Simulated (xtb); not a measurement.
C2F3N (SMILES N#CC(F)(F)F), singlet, from a rough starting geometry.

Here is a job for xtb.
```
$ xtb mol.xyz --gfn 2 --opt vtight --json

# file mol.xyz
6

C      0.02565241     0.04669825    -0.50173104
C     -0.01957942     0.01474135     0.99677385
F     -0.02307234     1.20542791    -0.90826584
F      1.09588465    -0.58578595    -0.96510048
F     -1.10206582    -0.58792950    -0.92352126
N     -0.01288231    -0.01554000     2.16195244
```

What does this run give for the total energy at the end of the optimisation, HOMO-LUMO gap, dipole moment?


```json
{
  "total_energy_at_the_end_of_the_optimisation": "-42.672836 Ry",
  "HOMO-LUMO gap": "5.45 eV",
  "dipole_moment": "0.03 D"
}
```
